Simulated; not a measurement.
A short molecular-dynamics run on cis-ZrF2(amdMe)2 (C8H18F2N4Zr).

```yaml
crystal:
  periodic: [false, false, false]
  atoms:
    - {symbol: Zr, position_ang: [0.987073, -0.064528, 1.197298]}
    - {symbol: F, position_ang: [0.790782, -0.796713, 2.991410]}
    - {symbol: F, position_ang: [2.809425, 0.605918, 1.296740]}
    - {symbol: N, position_ang: [-1.216074, 0.453492, 1.098535]}
    - {symbol: C, position_ang: [-2.523127, -0.098208, 1.342246]}
    - {symbol: C, position_ang: [-0.998493, 1.748814, 0.837549]}
    - {symbol: C, position_ang: [-2.107791, 2.751227, 0.648058]}
    - {symbol: N, position_ang: [0.310586, 2.038668, 0.786292]}
    - {symbol: C, position_ang: [0.854677, 3.321041, 0.419456]}
    - {symbol: H, position_ang: [-3.003281, 0.308943, 2.264563]}
    - {symbol: H, position_ang: [-2.439967, -1.194882, 1.476300]}
    - {symbol: H, position_ang: [-3.234025, 0.076765, 0.499228]}
    - {symbol: H, position_ang: [-2.591396, 2.966527, 1.625097]}
    - {symbol: H, position_ang: [-2.895937, 2.342535, -0.016154]}
    - {symbol: H, position_ang: [-1.740978, 3.704165, 0.226333]}
    - {symbol: H, position_ang: [1.957836, 3.276463, 0.505289]}
    - {symbol: H, position_ang: [0.507204, 4.148474, 1.081089]}
    - {symbol: H, position_ang: [0.616770, 3.615332, -0.631256]}
    - {symbol: N, position_ang: [0.915969, -2.120983, 0.357039]}
    - {symbol: C, position_ang: [0.827554, -3.488307, 0.805103]}
    - {symbol: C, position_ang: [0.923290, -1.741831, -0.936068]}
    - {symbol: C, position_ang: [0.902132, -2.702357, -2.095847]}
    - {symbol: N, position_ang: [0.977788, -0.415907, -1.061811]}
    - {symbol: C, position_ang: [1.042226, 0.273591, -2.322838]}
    - {symbol: H, position_ang: [-0.108972, -3.996615, 0.472885]}
    - {symbol: H, position_ang: [0.830900, -3.502340, 1.912218]}
    - {symbol: H, position_ang: [1.684283, -4.114624, 0.462655]}
    - {symbol: H, position_ang: [0.356798, -2.275530, -2.959262]}
    - {symbol: H, position_ang: [0.442559, -3.669088, -1.819435]}
    - {symbol: H, position_ang: [1.941202, -2.906573, -2.431297]}
    - {symbol: H, position_ang: [0.981100, 1.365107, -2.144481]}
    - {symbol: H, position_ang: [0.205655, 0.006852, -3.012566]}
    - {symbol: H, position_ang: [1.994234, 0.084552, -2.874377]}
basis:
  gaussian: {orbitals: def2-SVP}
hamiltonian: {xc: {name: PBE}, dispersion: d3bj}
md: {timestep: 1 fs, n_steps: 15, ensemble: nve, temperature: 1000, initial_velocities: maxwell_boltzmann, seed: 472}
scf: {omitted_lower_state_checks: [starts]}
```

```sh
$ dft run in.yaml --threads 2 --pin off --events-out ev --progress --plain --max-ram 22528MiB --backend cuda --devices 0, --max-vram 18GiB
```

```json
{"step": "0", "time (fs)": "0.0", "potential energy (eV)": "-21234.6230", "kinetic (eV)": "4.0071", "T (K)": "1000", "conserved (eV)": "-21230.6160"}
{"step": "1", "time (fs)": "1.0", "potential energy (eV)": "-21234.2754", "kinetic (eV)": "3.6777", "T (K)": "918", "conserved (eV)": "-21230.5977"}
{"step": "2", "time (fs)": "2.0", "potential energy (eV)": "-21233.5623", "kinetic (eV)": "3.0147", "T (K)": "752", "conserved (eV)": "-21230.5476"}
{"step": "3", "time (fs)": "3.0", "potential energy (eV)": "-21233.1808", "kinetic (eV)": "2.6330", "T (K)": "657", "conserved (eV)": "-21230.5479"}
{"step": "4", "time (fs)": "4.0", "potential energy (eV)": "-21233.1620", "kinetic (eV)": "2.5839", "T (K)": "645", "conserved (eV)": "-21230.5780"}
{"step": "5", "time (fs)": "5.0", "potential energy (eV)": "-21233.0729", "kinetic (eV)": "2.4899", "T (K)": "621", "conserved (eV)": "-21230.5830"}
{"step": "6", "time (fs)": "6.0", "potential energy (eV)": "-21232.7875", "kinetic (eV)": "2.2164", "T (K)": "553", "conserved (eV)": "-21230.5711"}
{"step": "7", "time (fs)": "7.0", "potential energy (eV)": "-21232.4704", "kinetic (eV)": "1.9164", "T (K)": "478", "conserved (eV)": "-21230.5540"}
{"step": "8", "time (fs)": "8.0", "potential energy (eV)": "-21232.3913", "kinetic (eV)": "1.8511", "T (K)": "462", "conserved (eV)": "-21230.5402"}
{"step": "9", "time (fs)": "9.0", "potential energy (eV)": "-21232.7490", "kinetic (eV)": "2.1987", "T (K)": "549", "conserved (eV)": "-21230.5502"}
{"step": "10", "time (fs)": "10.0", "potential energy (eV)": "-21233.3818", "kinetic (eV)": "2.7982", "T (K)": "698", "conserved (eV)": "-21230.5836"}
{"step": "11", "time (fs)": "11.0", "potential energy (eV)": "-21233.7972", "kinetic (eV)": "3.1884", "T (K)": "796", "conserved (eV)": "-21230.6088"}
{"step": "12", "time (fs)": "12.0", "potential energy (eV)": "-21233.6411", "kinetic (eV)": "3.0445", "T (K)": "760", "conserved (eV)": "-21230.5966"}
{"step": "13", "time (fs)": "13.0", "potential energy (eV)": "-21233.1357", "kinetic (eV)": "2.5834", "T (K)": "645", "conserved (eV)": "-21230.5523"}
{"step": "14", "time (fs)": "14.0", "potential energy (eV)": "-21232.9026", "kinetic (eV)": "2.3528", "T (K)": "587", "conserved (eV)": "-21230.5498"}
{"step": "15", "time (fs)": "15.0", "potential energy (eV)": "-21232.9972", "kinetic (eV)": "2.4169", "T (K)": "603", "conserved (eV)": "-21230.5803"}
```

Velocities are drawn at the set temperature; a run this short doesn't reach equilibrium.

In the def2 sets Zr takes a core potential; there is no spin–orbit coupling.

Frames (Å, forces in eV/Å):

```xyz
33
time=0.0 fs
Zr    0.987   -0.065    1.197   -0.023   -0.004   -0.036
F     0.791   -0.797    2.991   -0.002   -0.003    0.015
F     2.809    0.606    1.297    0.011    0.005    0.004
N    -1.216    0.453    1.099   -0.014    0.013    0.010
C    -2.523   -0.098    1.342   -0.025    0.002    0.010
C    -0.998    1.749    0.838    0.016   -0.005   -0.008
C    -2.108    2.751    0.648   -0.017   -0.002    0.016
N     0.311    2.039    0.786   -0.016    0.008   -0.003
C     0.855    3.321    0.419    0.002    0.024   -0.001
H    -3.003    0.309    2.265    0.014   -0.004   -0.022
H    -2.440   -1.195    1.476    0.001    0.015   -0.003
H    -3.234    0.077    0.499    0.016   -0.003    0.014
H    -2.591    2.967    1.625    0.012   -0.009   -0.025
H    -2.896    2.343   -0.016    0.023    0.004    0.012
H    -1.741    3.704    0.226   -0.002   -0.007    0.007
H     1.958    3.276    0.505   -0.005   -0.008    0.002
H     0.507    4.148    1.081    0.001   -0.013   -0.003
H     0.617    3.615   -0.631   -0.001   -0.009    0.009
N     0.916   -2.121    0.357   -0.006   -0.007   -0.003
C     0.828   -3.488    0.805    0.002   -0.019   -0.002
C     0.923   -1.742   -0.936    0.019    0.009    0.009
C     0.902   -2.702   -2.096   -0.002   -0.003   -0.008
N     0.978   -0.416   -1.062   -0.002    0.000   -0.024
C     1.042    0.274   -2.323    0.006   -0.010   -0.013
H    -0.109   -3.997    0.473    0.007    0.009   -0.001
H     0.831   -3.502    1.912    0.001    0.007   -0.003
H     1.684   -4.115    0.463   -0.005    0.012    0.000
H     0.357   -2.276   -2.959    0.001    0.000    0.005
H     0.443   -3.669   -1.819    0.001    0.002    0.002
H     1.941   -2.907   -2.431   -0.003    0.004    0.006
H     0.981    1.365   -2.144    0.000   -0.006    0.007
H     0.206    0.007   -3.013    0.010   -0.001    0.014
H     1.994    0.085   -2.874   -0.019    0.000    0.014
33
time=2.0 fs
Zr    0.983   -0.068    1.193    0.592    0.497   -0.053
F     0.785   -0.811    2.981   -0.033   -0.054    0.088
F     2.827    0.604    1.307   -0.354   -0.142   -0.027
N    -1.191    0.464    1.105   -0.709   -1.340    0.481
C    -2.514   -0.106    1.342    1.708   -0.862   -2.421
C    -0.990    1.734    0.845    0.374    1.533   -0.588
C    -2.111    2.742    0.672    2.045    0.796   -1.078
N     0.318    2.038    0.766    0.060   -0.388    0.324
C     0.841    3.319    0.393    1.107    0.610    1.451
H    -2.950    0.273    2.225   -1.080    0.623    1.613
H    -2.381   -1.210    1.400   -0.190    0.185    0.256
H    -3.142    0.066    0.433   -0.282    0.061    0.387
H    -2.566    2.901    1.619   -0.652    0.644    1.410
H    -2.871    2.400    0.023   -1.405   -1.131   -1.032
H    -1.797    3.693    0.142    0.097   -0.480    0.927
H     2.012    3.343    0.530   -1.829   -0.226   -0.659
H     0.491    4.140    1.109    0.121   -0.463   -0.594
H     0.484    3.569   -0.618    0.427    0.443   -0.456
N     0.913   -2.097    0.361   -0.423   -1.052    0.786
C     0.807   -3.469    0.834   -0.294   -0.048   -4.879
C     0.917   -1.754   -0.917    0.080    0.933   -1.428
C     0.907   -2.680   -2.085   -0.311   -1.570    1.087
N     0.971   -0.436   -1.070   -0.125    0.811    0.033
C     1.040    0.285   -2.323   -1.059    2.088    2.167
H    -0.162   -4.015    0.511    1.099    0.500    0.013
H     0.752   -3.401    1.829   -0.001   -0.020    4.859
H     1.729   -4.012    0.508   -0.430   -0.368    0.235
H     0.444   -2.309   -2.970   -1.021    0.897   -0.958
H     0.379   -3.635   -1.802    0.565    0.338   -0.300
H     1.918   -2.872   -2.450    0.702   -0.426    0.231
H     1.048    1.433   -2.089   -0.371   -1.587   -0.257
H     0.238    0.084   -3.037   -0.585   -0.191   -0.336
H     1.964    0.168   -2.800    2.177   -0.611   -1.284
33
time=5.0 fs
Zr    0.978   -0.074    1.185    1.400    1.053    0.074
F     0.777   -0.833    2.965   -0.060   -0.100    0.159
F     2.851    0.602    1.323   -0.801   -0.306   -0.084
N    -1.157    0.471    1.118   -1.423   -2.600    0.924
C    -2.490   -0.122    1.328    1.775   -0.111   -1.388
C    -0.976    1.721    0.853    0.618    2.915   -1.098
C    -2.104    2.732    0.700   -0.233   -0.056   -1.132
N     0.329    2.036    0.738    0.184   -0.753    0.600
C     0.827    3.319    0.362   -0.237    0.826    0.944
H    -2.942    0.256    2.264   -0.465   -0.199   -0.143
H    -2.307   -1.219    1.307   -0.358    0.090    0.593
H    -3.027    0.056    0.363   -0.700    0.181    0.646
H    -2.569    2.848    1.698   -0.001    0.684   -0.063
H    -2.921    2.408    0.020   -0.092   -0.915    0.304
H    -1.871    3.645    0.085    0.515    0.018    1.270
H     1.966    3.423    0.516   -1.208   -0.513   -1.029
H     0.473    4.098    1.108   -0.094   -0.134   -0.504
H     0.323    3.534   -0.624    1.194    0.652    0.079
N     0.905   -2.066    0.372   -0.866   -2.002    1.296
C     0.774   -3.440    0.856    0.031    1.261    1.397
C     0.908   -1.765   -0.899    0.167    1.792   -2.662
C     0.912   -2.657   -2.065   -0.461   -1.583   -1.101
N     0.961   -0.462   -1.083   -0.257    2.050    0.006
C     1.032    0.314   -2.311    1.365    1.200    0.953
H    -0.165   -4.009    0.565    0.800    0.302   -0.367
H     0.639   -3.256    1.976    0.525   -0.800   -0.782
H     1.764   -3.889    0.595   -0.602   -0.865    0.416
H     0.507   -2.299   -3.040   -0.583    0.628    0.615
H     0.324   -3.565   -1.798    0.594   -0.256   -0.344
H     1.931   -2.853   -2.458    0.285   -0.575    0.720
H     1.119    1.426   -2.022   -0.794   -1.057   -0.149
H     0.251    0.186   -3.093   -0.073   -0.212    0.213
H     2.049    0.251   -2.770   -0.145   -0.614   -0.363
33
time=7.0 fs
Zr    0.976   -0.076    1.181    1.796    1.191    0.260
F     0.771   -0.848    2.955   -0.055   -0.096    0.179
F     2.865    0.599    1.334   -1.020   -0.372   -0.126
N    -1.139    0.467    1.129   -1.494   -2.200    0.850
C    -2.467   -0.134    1.312    1.168    0.598    0.162
C    -0.964    1.724    0.854    0.448    2.458   -0.963
C    -2.099    2.726    0.715   -2.058   -1.186   -0.269
N     0.336    2.031    0.721    0.251   -0.653    0.529
C     0.818    3.322    0.346   -2.681    0.221   -0.111
H    -2.966    0.243    2.300    0.267   -0.731   -1.553
H    -2.274   -1.221    1.271   -0.357   -0.209    0.647
H    -2.982    0.057    0.346   -0.891    0.227    0.462
H    -2.577    2.846    1.760    0.558    0.468   -1.320
H    -2.970    2.366    0.021    1.056   -0.375    1.203
H    -1.898    3.611    0.107    0.715    0.854    0.712
H     1.875    3.454    0.460    1.335   -0.367   -0.796
H     0.457    4.061    1.083   -0.396    0.517    0.120
H     0.268    3.540   -0.629    1.373    0.600    0.285
N     0.897   -2.052    0.383   -0.975   -2.053    0.863
C     0.753   -3.416    0.871    1.010    2.203    3.791
C     0.903   -1.766   -0.897    0.184    1.745   -2.305
C     0.913   -2.648   -2.054    0.114   -1.026   -2.651
N     0.953   -0.473   -1.092   -0.278    2.667   -0.015
C     1.030    0.339   -2.298    2.323   -1.095   -0.642
H    -0.127   -3.989    0.586   -0.401   -0.369   -0.733
H     0.584   -3.191    2.084    0.695   -1.124   -2.631
H     1.759   -3.845    0.672   -0.456   -0.998    0.373
H     0.517   -2.259   -3.070   -0.091    0.186    1.592
H     0.316   -3.527   -1.812    0.158   -0.952   -0.186
H     1.957   -2.867   -2.432   -0.379   -0.415    0.853
H     1.130    1.368   -1.986   -0.679    1.013    0.368
H     0.251    0.244   -3.125    0.452   -0.229    0.784
H     2.121    0.277   -2.776   -1.693   -0.498    0.270
33
time=10.0 fs
Zr    0.973   -0.080    1.174    2.170    1.070    0.578
F     0.763   -0.871    2.940   -0.013   -0.056    0.170
F     2.883    0.594    1.349   -1.234   -0.423   -0.183
N    -1.120    0.452    1.151   -0.958   -0.208    0.288
C    -2.425   -0.149    1.288    0.394    0.216    0.290
C    -0.943    1.741    0.851   -0.169    0.213   -0.211
C    -2.104    2.709    0.735   -1.375   -1.006   -0.220
N     0.349    2.022    0.699    0.191    0.042    0.071
C     0.787    3.328    0.321   -1.773    0.104    0.280
H    -2.981    0.173    2.247    0.352   -0.410   -1.068
H    -2.250   -1.238    1.262   -0.306   -0.214    0.398
H    -2.977    0.073    0.352   -0.667    0.068    0.234
H    -2.550    2.875    1.764    0.370    0.206   -0.721
H    -2.970    2.280    0.106    0.943    0.010    0.787
H    -1.889    3.623    0.185    0.433    0.706    0.248
H     1.846    3.477    0.321    1.297   -0.274   -0.373
H     0.408    4.045    1.058   -0.144    0.664    0.380
H     0.276    3.591   -0.623    0.490    0.417   -0.508
N     0.881   -2.041    0.404   -0.724   -1.228   -0.679
C     0.726   -3.368    0.917    0.950    0.932    2.930
C     0.896   -1.757   -0.906    0.094    0.911   -0.650
C     0.916   -2.641   -2.053    0.121   -1.497   -1.790
N     0.939   -0.475   -1.105   -0.261    2.814    0.240
C     1.042    0.368   -2.282    2.059   -1.427   -0.626
H    -0.101   -3.987    0.565   -0.406   -0.208   -0.560
H     0.548   -3.171    2.065    0.305   -0.784   -1.618
H     1.721   -3.849    0.813   -0.221   -0.731    0.128
H     0.526   -2.187   -3.007   -0.011    0.055    0.731
H     0.314   -3.535   -1.846    0.099   -0.567   -0.136
H     1.969   -2.916   -2.336   -0.346   -0.204    0.389
H     1.102    1.366   -1.901   -0.418    1.366    0.276
H     0.281    0.314   -3.117    0.154   -0.320    0.613
H     2.110    0.281   -2.766   -1.397   -0.239    0.312
33
time=12.0 fs
Zr    0.973   -0.082    1.169    2.335    0.878    0.776
F     0.757   -0.886    2.931    0.023   -0.017    0.144
F     2.891    0.589    1.358   -1.321   -0.441   -0.213
N    -1.110    0.440    1.166   -0.387    1.161   -0.155
C    -2.396   -0.158    1.274    0.095   -0.762   -1.019
C    -0.930    1.754    0.847   -0.624   -1.302    0.400
C    -2.113    2.694    0.748    1.232    0.612   -0.878
N     0.359    2.016    0.684   -0.010    0.707   -0.324
C     0.758    3.333    0.305    1.261    0.876    0.818
H    -2.975    0.105    2.158   -0.370    0.301    0.735
H    -2.249   -1.260    1.276   -0.212    0.075    0.072
H    -3.006    0.088    0.368   -0.167   -0.161    0.192
H    -2.513    2.905    1.729   -0.234    0.203    0.985
H    -2.924    2.221    0.202   -0.477   -0.332   -0.473
H    -1.860    3.667    0.250   -0.108   -0.462    0.244
H     1.897    3.480    0.210   -1.265   -0.434    0.264
H     0.366    4.066    1.058    0.425    0.093   -0.122
H     0.311    3.646   -0.637   -0.212    0.190   -0.907
N     0.867   -2.039    0.416   -0.343   -0.382   -1.589
C     0.713   -3.331    0.960    0.641   -1.662   -1.996
C     0.892   -1.747   -0.916   -0.009    0.190    0.462
C     0.919   -2.641   -2.060   -0.177   -2.385    0.246
N     0.930   -0.467   -1.112   -0.227    2.340    0.610
C     1.057    0.382   -2.275    0.384    0.926    1.470
H    -0.107   -3.999    0.522    0.549    0.646    0.161
H     0.539   -3.197    1.974   -0.698    0.099    2.724
H     1.683   -3.888    0.914   -0.203   -0.255   -0.137
H     0.531   -2.135   -2.925   -0.308    0.399   -0.944
H     0.318   -3.571   -1.875    0.276    0.271   -0.158
H     1.959   -2.959   -2.250    0.161   -0.113   -0.136
H     1.062    1.433   -1.830   -0.148   -0.737   -0.758
H     0.311    0.346   -3.081   -0.597   -0.354   -0.070
H     2.035    0.271   -2.745    0.714   -0.167   -0.422
33
time=15.0 fs
Zr    0.974   -0.084    1.163    2.549    0.685    1.024
F     0.748   -0.909    2.918    0.069    0.059    0.101
F     2.899    0.581    1.372   -1.388   -0.450   -0.243
N    -1.098    0.429    1.188    0.255    2.301   -0.648
C    -2.352   -0.176    1.246   -1.447   -1.228   -0.735
C    -0.914    1.766    0.845   -0.959   -2.452    1.017
C    -2.118    2.675    0.762    2.142    1.387    0.094
N     0.373    2.010    0.660   -0.512    1.464   -0.693
C     0.722    3.345    0.284    2.082    1.488   -0.558
H    -2.997    0.028    2.088   -0.321    0.628    1.404
H    -2.260   -1.287    1.299    0.093    0.168   -0.365
H    -3.056    0.098    0.404    0.502   -0.341   -0.113
H    -2.474    2.963    1.750   -0.167   -0.290    0.934
H    -2.901    2.105    0.305   -1.010   -0.056   -0.939
H    -1.829    3.693    0.360   -0.555   -0.937   -0.489
H     1.879    3.454    0.069   -1.712   -0.206    1.044
H     0.336    4.100    1.046    0.764   -0.333   -0.434
H     0.348    3.735   -0.711   -0.407   -0.587    0.285
N     0.845   -2.036    0.425    0.267    0.642   -2.079
C     0.697   -3.288    1.009    0.053   -3.258   -1.388
C     0.885   -1.732   -0.927   -0.200   -0.496    1.325
C     0.921   -2.657   -2.069   -0.332   -1.300    0.605
N     0.914   -0.443   -1.121   -0.101    1.069    1.309
C     1.081    0.409   -2.254   -1.508    1.668    1.788
H    -0.075   -3.968    0.475    0.511    0.757    0.637
H     0.470   -3.225    2.048   -0.785    0.404    1.420
H     1.614   -3.959    1.053   -0.034    0.508   -0.427
H     0.520   -2.034   -2.872    0.275   -0.415   -0.977
H     0.339   -3.603   -1.928   -0.117    0.494   -0.001
H     1.958   -3.030   -2.136    0.271    0.230   -0.683
H     0.998    1.477   -1.782    0.470   -1.312   -1.179
H     0.310    0.369   -3.035   -0.652   -0.292   -0.234
H     1.998    0.244   -2.754    1.904    0.003   -0.800
```

Hardware: 2 threads of AMD EPYC 7R13 on a shared host and a share (18 GiB) of an NVIDIA H100 80GB HBM3. Wall time 67 s.
